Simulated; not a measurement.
The numbers below are computed, except where a source is named.
Correlation energies from several functionals, in hartree. Species: Og [Rn] 5f14 6d10 7s2 7p6; Ta72+ 1s1. Code: a radial shooting solver on a logarithmic mesh with Libxc functionals. Model: non-relativistic Kohn-Sham, PBE, spin-polarised, spherical densities, point nucleus. Every spin shell is full or empty, so the densities are truly spherical. Functionals are evaluated on that one density, not self-consistently.

functional	Og	Ta72+
PW92	-12.886	-0.078808
VWN5	-12.934	-0.078723
Wigner	-6.4050	0
Chachiyo	-12.761	-0.078688
PBE	-7.8584	-0.0059790
PBEsol	-8.7232	-0.0085829
LYP	-6.5808	0
P86	-8.7845	-0.071443
AM05	-12.236	-0.068642
OP (B88)	-6.4979	0
TPSS	-7.8527	0
SCAN	-7.9069	0
r2SCAN	-7.9113	0
B95	-9.8547	0

Of two timed runs behind this, the shorter took 0.05 s of wall time and the longer 0.33 s, on one thread (processor not recorded).
